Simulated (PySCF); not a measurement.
²⁹Si chemical shifts

- shielding tensors at PBE0/pcSseg-1 (GIAO)
- geometry: GFN2-xTB
- code: PySCF 2.14
- rapidly exchanging positions averaged, one conformer, in vacuum, no relativistic terms

Shieldings were converted by a linear fit to measured shifts: ²⁹Si: δ = 279.94 − 0.822σ (rms 8.9 ppm, 72 shifts, 25.8 ppm with the 6 outliers that the fit left out vs TMS, solution or neat liquid). A few per cent of atoms miss by over 2 rms, more outside the fitted compound classes.

Problem. Give the ²⁹Si shifts of `COCC(=O)[SiH2]N([SiH3])[SiH3]`, `C[C@H](O)CCO[SiH2]F`, `C[Si@]1(CN[SiH3])CO[SiH2]O1`, `FCC[C@H]([SiH3])O[SiH2]F`.

Solution. 
```tsv
compound	environment	δ (ppm)
[CH3:1][O:2][CH2:3][C:4](=[O:5])[SiH2:6][N:7]([SiH3:8])[SiH3:9]	Si8/9: silicon bonded to N, 3 H (×2)	-48.8
[CH3:1][O:2][CH2:3][C:4](=[O:5])[SiH2:6][N:7]([SiH3:8])[SiH3:9]	Si6: silicon bonded to C, N, 2 H	-51.0
C[C@H](O)CCO[SiH2]F	silicon bonded to F, O, 2 H	-29.2
[CH3:1][Si@:2]1([CH2:3][NH:4][SiH3:5])[CH2:6][O:7][SiH2:8][O:9]1	Si2: silicon bonded to 3 C, O, in a 5-membered ring	4.6
[CH3:1][Si@:2]1([CH2:3][NH:4][SiH3:5])[CH2:6][O:7][SiH2:8][O:9]1	Si8: silicon bonded to 2 O, 2 H, in a 5-membered ring	-16.4
[CH3:1][Si@:2]1([CH2:3][NH:4][SiH3:5])[CH2:6][O:7][SiH2:8][O:9]1	Si5: silicon bonded to N, 3 H	-50.9
[F:1][CH2:2][CH2:3][C@H:4]([SiH3:5])[O:6][SiH2:7][F:8]	Si7: silicon bonded to F, O, 2 H	-30.4
[F:1][CH2:2][CH2:3][C@H:4]([SiH3:5])[O:6][SiH2:7][F:8]	Si5: silicon bonded to C, 3 H	-58.8
```

Problem. Order these by ²⁹Si shift, lowest first.
A. CS[SiH2]OC=O
B. [SiH3]SC1CC1
C. CCO[C@H](CF)O[SiH3]
D. C[C@@]1(F)CCN[SiH2]1

Solution. B (-54.4 ppm, silicon bonded to S, 3 H), C (-42.4 ppm, silicon bonded to O, 3 H), D (-25.8 ppm, silicon bonded to C, N, 2 H, in a 5-membered ring), A (-12.5 ppm, silicon bonded to O, S, 2 H).

Timing: 8 timed runs behind this (PBE0/pcSseg-1 NMR shielding; inputs of 12 to 22 atoms) took 12 s to 3.6 min of wall time each (median 46 s), on one thread of various Arm Neoverse and Intel Xeon processors (where recorded). Some hosts were shared with other jobs, which can slow a run.
